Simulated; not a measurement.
`C#[C][Zr]([Cl])([Cl])[O]C` + `CC(C)(C)N` → `C[O][Zr]([Cl])([Cl])[NH]C(C)(C)C` + `C#C`  (ligand exchange at a Zr–C bond)

Gas-phase electronic energies from the program, PBE0-D4/def2-TZVP geometries. CCSD(T)/CBS adds triple-zeta CCSD(T) − MP2 to the extrapolated MP2 energy (def2 sets, frozen cores). This one scheme is used for every species. DFT in def2-TZVPP. HSE06 is defined as in plane-wave codes. Elements past krypton have def2 core potentials. For Zr outer-core shells are correlated without core-valence functions, which leaves a few kJ/mol of doubt a bond. Each species was taken in one conformer, which may not be the lowest.

| level | ΔE (kcal/mol) |
| --- | --- |
| r2SCANh-D4 | -10.8 |
| r2SCAN0-D4 | -10.8 |
| HSE06-D4 | -10.9 |
| BHLYP-D4 | -11.8 |
| PBE-QIDH | -10.6 |
| r2SCAN0 | -9.7 |
| HF/def2-SVP | -9.2 |
| CCSD/def2-TZVPP | -11.3 |

(1) What does CCSD(T)/CBS give? (Best estimate.)

Largest T1 diagnostic among the species: 0.016.

## Answers

(1) The program gave: -12.2 kcal/mol. The listed levels differ from it by 1.4, 1.4, 1.3, 0.4, 1.6, 2.5, 3.0, 0.9 kcal/mol.

Leaving LDA and LC-ωPBE aside and taking each functional with its dispersion term where it has one, the values, not all of them listed here, spread over 3.1 kcal/mol, from CAM-B3LYP-D4 to B97M-V. LDA lies −3.9 kcal/mol from PBE without D4. From BLYP to BHLYP (50 % exact exchange), in def2-TZVPP and without D4, ΔE moves by −0.9 kcal/mol. The D4 term adds −3.6 kcal/mol with B3LYP and −2.3 kcal/mol with PBE0; it sums over pairs of atoms, weighted by their polarisabilities, and B3LYP, whose exchange is more repulsive, gets the larger term.

B3LYP here is the variant with VWN-RPA as its local correlation; programs differ in this.

CCSD(T)/CBS has its own doubt, a few kJ/mol and more with outer-core shells, so smaller differences from it don't rank the levels.

Wall-clock times of runs on species here (4 to 23 atoms): BHLYP-D4/def2-TZVPP single point (4 runs), 0.4 to 15 s each on 2 to 4 threads, plus one NVIDIA H100 GPU for one of the runs; PBE0-D4/def2-TZVP vibrational analysis (3 runs), 6 s to 5.1 min each on 2 to 4 threads, plus one NVIDIA H100 GPU for one of the runs. The processor was AMD EPYC 7R13 (where recorded). Some hosts and some GPUs were shared, so the times are rough. The program was a development build.
